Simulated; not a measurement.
All-electron atom: U4+ in [Rn] 5f2. Method: scalar-relativistic Kohn-Sham, PBE, spin-polarised, spherical densities, finite nucleus; open shells are filled with parallel spins first (spin-orbit coupling, left out, can overturn this in heavy ions); Fermi nuclear charge, rms radius 5.8571 fm; computed with a radial shooting solver on a logarithmic mesh with Libxc functionals.

Local quantities along the radius. ELF = 1/(1 + alpha^2) is the electron localisation function; alpha = (tau - tau_W)/tau_unif compares the Pauli kinetic energy density with that of the uniform gas (summed over spins); 4 pi r^2 rho is in e/bohr. tau is taken from the large components.

r (bohr),ELF,alpha,4 pi r^2 rho
0.0008619,1.000,0.01982,18.11
0.001003,1.000,0.02109,22.13
0.001159,0.999,0.02255,26.64
0.001349,0.999,0.02443,32.23
0.001571,0.999,0.02676,38.76
0.001828,0.999,0.02968,46.28
0.002129,0.999,0.03339,54.82
0.002478,0.999,0.03817,64.33
0.002885,0.998,0.04443,74.68
0.003358,0.997,0.05278,85.61
0.00391,0.996,0.06419,96.73
0.004515,0.994,0.07913,107.0
0.005256,0.990,0.1015,116.8
0.006119,0.982,0.1343,124.8
0.007124,0.967,0.1838,130.4
0.008293,0.937,0.2598,132.8
0.009655,0.875,0.3777,131.9
0.01124,0.763,0.5574,128.2
0.01308,0.602,0.8123,123.0
0.01523,0.445,1.116,118.3
0.01759,0.354,1.349,116.7
0.02048,0.340,1.394,120.5
0.02384,0.407,1.208,130.8
0.02776,0.534,0.9343,146.7
0.03231,0.661,0.7166,164.2
0.03762,0.734,0.6025,177.3
0.04379,0.737,0.5976,180.6
0.05098,0.660,0.7184,172.3
0.05935,0.506,0.9873,157.1
0.06854,0.377,1.286,145.3
0.07979,0.362,1.329,144.3
0.09289,0.482,1.036,156.2
0.1081,0.638,0.7525,170.7
0.1259,0.706,0.6448,172.2
0.1466,0.641,0.7478,153.4
0.1706,0.440,1.128,124.9
0.1986,0.305,1.510,107.0
0.2312,0.401,1.223,110.0
0.267,0.605,0.8082,121.9
0.3109,0.713,0.6340,123.4
0.3619,0.679,0.6877,104.1
0.4213,0.506,0.9871,74.51
0.4905,0.328,1.433,51.75
0.571,0.364,1.321,42.06
0.6648,0.566,0.8753,38.89
0.7739,0.650,0.7342,34.05
0.9009,0.561,0.8850,26.17
1.04,0.419,1.177,18.98
1.211,0.375,1.290,13.96
1.41,0.488,1.025,11.00
1.642,0.634,0.7601,8.457
1.911,0.679,0.6876,5.687
2.225,0.597,0.8213,3.131
2.59,0.385,1.265,1.366
3.015,0.143,2.448,0.4620
3.51,0.027,6.000,0.1172
4.054,0.003,17.92,0.02352
4.719,0.000,75.67,0.003005
5.494,0.000,430.8,0.0002566

On this mesh the ELF has minima near r = 0.020, 0.080, 0.20, 0.49, 1.2 bohr, which separate the shells, and maxima near 0.044 (0.74), 0.13 (0.71), 0.31 (0.71), 0.77 (0.65), 1.9 (0.68).

Cost: the run behind this took 0.46 s of wall time on one thread (processor not recorded).
